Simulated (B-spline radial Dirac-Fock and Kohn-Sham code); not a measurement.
# Scattering functions of Sm³⁺

System: the Sm³⁺ ion in the configuration [Xe] 4f4 6s1 (an excited configuration).

Level of theory: Dirac-Fock densities; a radial atomic solver. f₀ is the Fourier transform of the spherical electron density, S the Waller-Hartree incoherent function, and s = sin θ/λ. The electron scattering factor follows from the Mott-Bethe formula f_e = 0.023934 Å⁻¹·(Z − f₀)/s².

```csv
s (Å⁻¹),f₀,S,f_e (Å)
0,59.000,0.000,–
0.1,56.091,3.051,14.142
0.12,55.001,3.993,11.633
0.14,53.825,4.944,9.982
0.17,51.965,6.370,8.311
0.21,49.408,8.249,6.834
0.26,46.235,10.513,5.582
0.31,43.203,12.666,4.681
0.38,39.335,15.478,3.757
0.46,35.526,18.297,2.994
0.57,31.195,21.490,2.269
0.69,27.319,24.467,1.743
0.84,23.414,27.838,1.309
1.02,19.952,31.475,0.967
1.25,17.015,35.443,0.689
1.52,14.636,39.036,0.491
1.85,12.151,42.195,0.349
2.25,9.466,45.022,0.248
2.75,7.055,47.714,0.174
3.35,5.513,50.138,0.120
4.08,4.588,52.288,0.083
4.97,3.754,54.126,0.056
6.05,2.836,55.582,0.039
```

f₀ starts at the number of electrons, 59, and has fallen to half at s ≈ 0.62 Å⁻¹. The sum of ⟨r²⟩ over the electrons is 44.48 bohr². For an ion f_e diverges as s goes to zero, because of the net charge.

Values without a named source are computed, but for edge energies of neutral atoms, which are taken from tables.
